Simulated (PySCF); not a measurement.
From one molecule to another.

First species: C3H5FSe.
SMILES: `F/C=C\[Se]C`

Second species: C3H6F3NSi.
SMILES: `FC(F)=C(F)CN[SiH3]`

Levels: wB97X-D/def2-SVPD for dipole moment, HOMO energy, LUMO energy, HOMO–LUMO gap, static isotropic polarisability and electronic spatial extent ⟨r²⟩ about the centre of nuclear charge; TDDFT wB97X-D/def2-SVPD for lowest singlet excitation; TDA wB97X-D/def2-SVPD for lowest triplet excitation (Tamm–Dancoff); ΔSCF wB97X-D/def2-SVPD for vertical ionisation energy; PBE0-D3(BJ)/def2-SVP for rotational constant A and rotational constant C. Geometries: PBE0-D3(BJ)/def2-SVP. Each structure is a single optimised conformer of the isolated species, non-relativistic unless stated; the electronic structure was computed with PySCF and density fitting.

The conformers computed, where there is a choice (atom-mapped SMILES and torsion angles):
- `[CH3:1][Se:2]/[CH:3]=[CH:4]\[F:5]`: C1–Se2–C3–C4 177°
- `[F:1][C:2]([F:3])=[C:4]([F:5])[CH2:6][NH:7][SiH3:8]`: C2–C4–C6–N7 -114°, C4–C6–N7–Si8 -79°

Question: Which of the two has the higher static isotropic polarisability, and by how much?

Answer: The second: 75.0 au against 68.0 au, a difference of 7.0 au.

Question: Which has the higher dipole moment?

Answer: The first: 2.74 D against 1.47 D, a difference of 1.27 D.

Question: Which has the higher S1 energy?

Answer: The second: 6.30 eV against 4.81 eV, a difference of 1.49 eV.

Question: Which of the two has the higher rotational constant C, and by how much?

Answer: The first: 1.500 GHz against 0.712 GHz, a difference of 0.788 GHz.

Question: Which of the two has the higher HOMO–LUMO gap, and by how much?

Answer: The second: 10.77 eV against 9.50 eV, a difference of 1.27 eV.

Question: Which has the higher vertical ionisation energy?

Answer: The second: 9.23 eV against 8.11 eV, a difference of 1.12 eV.

Question: Which has the higher ⟨r²⟩?

Answer: The second: 1492 bohr² against 741 bohr², a difference of 751 bohr².

Question: Which has the higher T1 energy?

Answer: The second: 4.56 eV against 3.92 eV, a difference of 0.64 eV.

On the first: The ΔSCF ionisation energy exceeds −ε(HOMO) by 0.30 eV with wB97X-D. The polarisability is 10.07 Å³ as a volume (1 au = 0.148185 Å³), or 1.03 au for each of the 66 electrons. Relativistic effects, spin–orbit coupling among them, are left out although an element past zinc is present.

On the second: No computed singlet falls in the visible range (750 to 380 nm, 1.65 to 3.26 eV); S1 lies 3.04 eV above its blue end. A dipole of 1.47 D is allowed in C1, and pure rotational transitions are dipole-allowed.

Wall times with 10 to 14 atoms in the input: PBE0-D3(BJ)/def2-SVP geometry optimisation (2 runs), 26 s to 3.6 min each; TDDFT wB97X-D/def2-SVPD (2 runs), 29 s to 5.1 min each. They ran on one thread of Arm Neoverse N1 (where recorded). This isn't a like-for-like benchmark. Some hosts were shared with other jobs, which can slow a run.
